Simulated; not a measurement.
Problem. The francium ion Fr47+, configuration [Kr] 4d4. Method: scalar-relativistic Kohn-Sham, exchange-only LDA, spin-polarised, spherical densities, point nucleus; open shells are filled with parallel spins first (spin-orbit coupling, left out, can overturn this in heavy ions); computed with a radial shooting solver on a logarithmic mesh with Libxc functionals. Some entries of the table are withheld. Estimate them.

orbital,occ.,eigenvalue (eV),<r> (bohr),<1/r> (bohr^-1)
1s up,1,-103657.3,0.01480,111.5
1s down,1,-103657.0,0.01480,111.5
2s up,1,-20857.23,0.06219,26.24
2s down,1,-20851.64,0.06218,26.25
2p up,3,-17988.70,0.05717,22.50
2p down,3,-17983.84,0.05717,22.51
3s up,1,-6822.390,0.1590,9.810
3s down,1,-6818.447,0.1589,9.813
3p up,3,-6010.154,0.1615,8.750
3p down,3,-6005.920,0.1614,8.754
3d up,5,-5265.084,0.1460,8.168
3d down,5,-5259.818,0.1460,8.168
4s up,1,-3103.694,0.3219,4.678
4s down,1,-3089.910,0.3220,4.677
4p up,3,-2806.798,0.3355,(1)
4p down,3,-2793.219,0.3357,(2)
4d up,4,-2512.567,0.3336,(3)
4d down,0,-2498.941,0.3338,(4)

Solution. 
(1) 4p up <1/r> (bohr^-1): 4.266
(2) 4p down <1/r> (bohr^-1): 4.263
(3) 4d up <1/r> (bohr^-1): 3.981
(4) 4d down <1/r> (bohr^-1): 3.979

Time and hardware: the calculation behind this took 0.2 s of wall time on one thread (processor not recorded).
